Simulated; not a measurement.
Calculated with an electronic-structure code (gas phase, PBE0-D4/def2-TZVP geometries, no zero-point term in ΔE). CCSD(T)/CBS is the MP2 limit (def2-TZVPP, def2-QZVPP) plus CCSD(T) − MP2 in def2-TZVPP, frozen cores. Functionals use def2-TZVPP. def2 core potentials past Kr. For Sn outer-core shells are correlated without core-valence functions, which leaves a few kJ/mol of doubt a bond. Each species was taken in one conformer, which may not be the lowest.

`[OH][Sn]([F])([F])[F]` + `C=CCC` → `C=[CH][Sn]([F])([F])[F]` + ethanol  (formal exchange of groups at the Sn–O bond)

```
             level  ΔE (kJ/mol)
         r2SCAN-D4         64.3
              BLYP         57.9
     CCSD/def2-SVP         55.8
SCS-MP2/def2-TZVPP         66.2
```

Task: What does CCSD(T)/CBS give? (An estimate is asked.)

Result: Computed: +64.9 kJ/mol. The listed levels differ from it by -0.6, -7.0, -9.1, 1.3 kJ/mol.

Largest T1 diagnostic among the species: 0.015.

Leaving LDA and LC-ωPBE aside and taking each functional with its dispersion term where it has one, the values, not all of them listed here, spread over 13.3 kJ/mol, from B3LYP-D4 to B97M-V. At CCSD(T), def2-SVP lies −8.5 kJ/mol from the extrapolated value and def2-TZVPP −3.1 kJ/mol.

B3LYP here is the variant with VWN-RPA as its local correlation; programs differ in this.

CCSD(T)/CBS has its own doubt, a few kJ/mol and more with outer-core shells, so smaller differences from it don't rank the levels.

Wall-clock times of runs on species here (6 to 12 atoms): LC-wPBE/def2-TZVPP single point, 1.6 s on 4 threads; r2SCAN-D4/def2-TZVPP single point (4 runs), 2.9 to 6 s each on 2 to 4 threads; MP2/def2-QZVPP single point (4 runs), 9 to 24 s each on 2 to 4 threads; CCSD(T)/def2-TZVPP single point (4 runs), 30 s to 6.7 min each on 2 to 4 threads. The processor was Arm Neoverse V1 (where recorded). Some hosts were shared, so the times are rough. The program was a development build.
